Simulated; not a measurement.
Results of a calculation; reference values are marked as such.
Q: The mean radii <r> (bohr) of the occupied orbitals of an atom or ion are listed with their occupations. Level of theory: scalar-relativistic Kohn-Sham, PBE, spin-unpolarised, spherical densities, finite nucleus; Fermi nuclear charge, rms radius of each element as measured or else 0.836 A^(1/3) + 0.57 fm (a radial shooting solver on a logarithmic mesh with Libxc functionals).

orbital  occ.      <r>
1s          2  0.01504
2s          2  0.06326
2p          6  0.05800
3s          2   0.1632
3p          6   0.1660
3d         10   0.1506
4s          2   0.3567
4p          6   0.3816
4d         10   0.3987
4f         14   0.4071
5s          2   0.7691
5p          6   0.8706
5d         10    1.076
6s          2    1.865
6p          6    2.479

Name the element and its charge.

A: Z = 86, radon, charge 0: Rn in [Rn]. The 1s radius gives Z: for a bare nucleus <r> = (2 gamma + 1)/(2Z) with gamma = sqrt(1 - (Z/c)^2), 0.01487 bohr for Z = 86, and screening makes it slightly larger (0.01504 here). The occupations add up to 86, and the charge is Z minus that.

Run time: the run behind this took 0.13 s of wall time on one thread (processor not recorded).
